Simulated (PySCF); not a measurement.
Several molecules and their computed UV-vis stick spectra, shuffled. Method: TDDFT CAM-B3LYP/def2-SVPD, vertical, gas phase, core orbitals frozen in the response (PySCF 2.14.0, density-fitted response routines). Geometries: GFN2-xTB; one conformer of each isolated species. Triplets are in the Tamm–Dancoff approximation. Ions are computed without counter-ions or solvent.

A. `C(#N)[Si@H]([SiH2]C(Cl)Cl)C#C`
B. `FCO[C@@H]1CC[C@@H]1Cl`
C. `[H]/P=C(\F)N(C)C`
D. `C[SiH2]O[Si@@H](C)F`
E. `C[O+](C)C`

Lowest singlet levels (six at most, fewer where fewer were computed) with oscillator strengths:

1. 7.20 eV (f 0.003); 7.26 eV (f 0.003); 7.85 eV (f 0.005); 8.07 eV (f 0.006); 8.18 eV (f 0.016); 8.48 eV (f 0.035); T1 6.59 eV
2. 9.48 eV (f 0.009); 10.59 eV (f 0.000); 10.84 eV (f 0.100); 11.03 eV (f 0.007 summed over 2 states); 11.49 eV (f 0.011 summed over 2 states) [of 8 roots; the last level is left out, as the window may have cut its degenerate partner]; T1 8.86 eV
3. 5.89 eV (f 0.003); 6.18 eV (f 0.006); 6.24 eV (f 0.002); 6.40 eV (f 0.008); 6.76 eV (f 0.017); 6.91 eV (f 0.004); T1 4.97 eV
4. 4.88 eV (f 0.309); 5.37 eV (f 0.058); 5.60 eV (f 0.024); 5.96 eV (f 0.017); 6.41 eV (f 0.007); 6.57 eV (f 0.016); T1 2.80 eV
5. 7.86 eV (f 0.008); 8.04 eV (f 0.001); 8.35 eV (f 0.032); 8.41 eV (f 0.091); 8.50 eV (f 0.010); 8.60 eV (f 0.077); T1 7.47 eV

Task: Which spectrum belongs to which structure?

Result: 1 = B, 2 = E, 3 = A, 4 = C, 5 = D.
- A: S1 at 5.89 eV, HOMO→LUMO (22%), HOMO-1→LUMO (21%); Löwdin shares by element: HOMO chlorine 34%, carbon 29% or more (atoms not listed hold the other 37%); LUMO silicon 47%, hydrogen 8% or more, carbon 7% or more (atoms not listed hold the other 39%); HOMO -9.87 and LUMO -0.50 eV.
- B: S1 at 7.20 eV, HOMO→LUMO+1 (51%), HOMO→LUMO (14%); Löwdin shares by element: HOMO chlorine 31%, carbon 27% or more, oxygen 21% (atoms not listed hold the other 21%); LUMO chlorine 19%, hydrogen 18% or more, carbon 11% or more (atoms not listed hold the other 52%); HOMO -9.61 and LUMO 1.16 eV.
- C: S1 at 4.88 eV, HOMO→LUMO (95%); Löwdin shares by element: HOMO phosphorus 44%, carbon 20% or more, nitrogen 19%, hydrogen 5% or more; LUMO phosphorus 30%, carbon 30% or more, nitrogen 13%, fluorine 7% (atoms not listed hold the other 21%); HOMO -6.97 and LUMO 0.59 eV.
- D: S1 at 7.86 eV, HOMO→LUMO (44%), HOMO→LUMO+1 (24%), HOMO→LUMO+2 (20%); Löwdin shares by element: HOMO oxygen 28%, silicon 25%, carbon 14% or more (atoms not listed hold the other 34%); LUMO silicon 43%, carbon 18% (atoms not listed hold the other 39%); HOMO -9.86 and LUMO 1.17 eV.
- E: S1 at 9.48 eV, HOMO→LUMO (85%), HOMO→LUMO+1 (12%); Löwdin shares by element: HOMO oxygen 44%, carbon 28% (atoms not listed hold the other 28%); LUMO carbon 48%, oxygen 13% (atoms not listed hold the other 39%); HOMO -16.96 and LUMO -3.53 eV; point group C3v, 1 of its 7 listed states under f = 0.0005.

Time and hardware: 5 timed runs behind this (TDDFT CAM-B3LYP/def2-SVPD; inputs of 13 to 16 atoms) took 14 s to 3 min of wall time each (median 39 s), on one thread of various AMD EPYC, Arm Neoverse and Intel Xeon processors (where recorded). Some hosts were shared with other jobs.
